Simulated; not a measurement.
Reactions of CH8BFSi2, SMILES `CB[SiH2][SiH2]F`.

Program: an electronic-structure code. Geometries: PBE0-D4/def2-TZVP. ΔE: electronic, gas phase. CCSD(T)/CBS is the MP2 limit (def2-TZVPP, def2-QZVPP) plus CCSD(T) − MP2 in def2-TZVPP, frozen cores. This one scheme is used for every species. Functionals use def2-TZVPP. Each species was taken in one conformer, which may not be the lowest.

| reaction | PBE-D4 (eV) | PBE0-D4 (eV) | B2PLYP (eV) | HF/CBS(def2) (eV) | CCSD(T)/CBS(def2) (eV) |
| --- | --- | --- | --- | --- | --- |
| `CB[SiH2][SiH2]F` + `NB(O)O` → `CB[SiH2]O` + `NB(O)[SiH2]F` | 0.60 | 0.63 | 0.52 | 0.55 | 0.54 |
| `CB[SiH2][SiH2]F` → `F[SiH2]BC[SiH3]` | 0.02 | -0.03 | -0.11 | -0.15 | -0.12 |
| `CB[SiH2][SiH2]F` + `CC[SiH2]F` → `CB[SiH2]CC` + `F[SiH2][SiH2]F` | 0.36 | 0.36 | 0.34 | 0.30 | 0.33 |
| `CB[SiH2][SiH2]F` + `NC(O)(F)F` → `N[SiH2][SiH2]F` + `CBC(O)(F)F` | -0.50 | -0.48 | -0.66 | -0.65 | -0.62 |
| `CB[SiH2][SiH2]F` → `FB([SiH3])C[SiH3]` | -0.25 | -0.26 | -0.29 | -0.26 | -0.26 |
| `CB[SiH2][SiH2]F` + `O[SiH2][SiH3]` → `CBO[SiH2][SiH3]` + `F[SiH2][SiH3]` | -1.45 | -1.51 | -1.65 | -1.79 | -1.60 |
| `CB[SiH2][SiH2]F` + NH₃ → `N[SiH2][SiH2]F` + `BC` | -0.28 | -0.36 | -0.53 | -0.74 | -0.47 |
| `CB[SiH2][SiH2]F` + CH₃OH → `CB[SiH2]OC` + `F[SiH3]` | -0.58 | -0.66 | -0.90 | -1.11 | -0.85 |
| `CB[SiH2][SiH2]F` + H₂O → `O[SiH2][SiH2]F` + `BC` | -0.65 | -0.73 | -0.97 | -1.24 | -0.86 |
| `CB[SiH2][SiH2]F` + `FC([SiH3])Cl` → `CB[SiH2]Cl` + `F[SiH2]C(F)[SiH3]` | -1.20 | -1.31 | -1.45 | -1.63 | -1.44 |

Largest T1 diagnostic: 0.013, for `FB([SiH3])C[SiH3]`.

Wall-clock times of runs on species here (3 to 16 atoms): PBE-D4/def2-TZVPP single point (25 runs), 0.25 to 3.9 s each on 2 to 4 threads; CCSD(T)/def2-TZVPP single point (25 runs), 0.3 s to 18 min each on 2 to 4 threads, plus one NVIDIA H100 GPU for 5 of the runs. They ran on various AMD EPYC, Arm Neoverse and Intel Xeon processors (where recorded). Some hosts and some GPUs were shared with other jobs. The program was a development build.
